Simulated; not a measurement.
One composition, many first guesses: MgH(CH3). Multiplicity 1 throughout.

Calculation: PBE/def2-TZVP, restricted.

```csv
,start,first stationary point,final structure,point group,ΔE (kcal/mol)
A,bent 90,minimum,"same bonds, linear",C3v,0.0
B,linear,minimum,"same bonds, linear",C3v,0.0
C,bent 150,minimum,"same bonds, linear",C3v,0.0
D,bent 120,minimum,"same bonds, linear",C3v,0.0
```

ΔE is the electronic energy of the final structure above the lowest one found. Bonds are judged by distance (1.2 times the sum of covalent radii, 1.32 for bridging hydrogen, 1.5 where pieces are held stiffly; atoms across a flat four-ring of two O, N, S or halogen bridges, and doubly bridged s-block atoms, are not joined). An optimiser finds the nearest stationary point, so a lower structure may exist.
